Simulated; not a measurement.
The numbers below are computed, except where a source is named.
Species: the chromium ion Cr12+. Configuration: [Ne] 3s1.75 4f0.25 (fractional occupations, a model configuration).

Level of theory: scalar-relativistic Kohn-Sham, PBEsol, spin-polarised, spherical densities, point nucleus; open shells are filled with parallel spins first (a radial shooting solver on a logarithmic mesh with Libxc functionals).

Energy parts (Ry):
total: -1975.69813
kinetic: 1997.46272
electron-nucleus: -4393.22625
Hartree: 495.70672
exchange-correlation: -75.64132

Orbitals (lengths in bohr, moments of r in powers of bohr):
orbital  occ.  eigenvalue (Ry)     <r^2>   <1/r>      <r>
1s up       1        -457.5279  0.005434   23.87  0.06357
1s down     1        -457.5140  0.005434   23.87  0.06357
2s up       1        -73.37196   0.09905   5.106   0.2899
2s down     1        -73.35556   0.09900   5.107   0.2899
2p up       3        -65.78894   0.08033   5.008   0.2560
2p down     3        -65.77344   0.08029   5.009   0.2559
3s up       1        -25.29931    0.6580   1.891   0.7612
3s down  0.75        -25.16452    0.6570   1.895   0.7605
4f up    0.25         -9.96532     2.058  0.8345    1.357
4f down     0         -9.82769     2.054  0.8346    1.356

The highest occupied level is 4f up at -135.59 eV. Summed over all electrons, <r^2> = 2.356 bohr^2, which gives a Langevin (diamagnetic) susceptibility term of -1.87 x 10^-6 cm^3/mol. The density falls to 0.001 e/bohr^3 at r = 2.10 bohr.

Cost: the run behind this needed 0.12 s of wall time on one thread (processor not recorded).
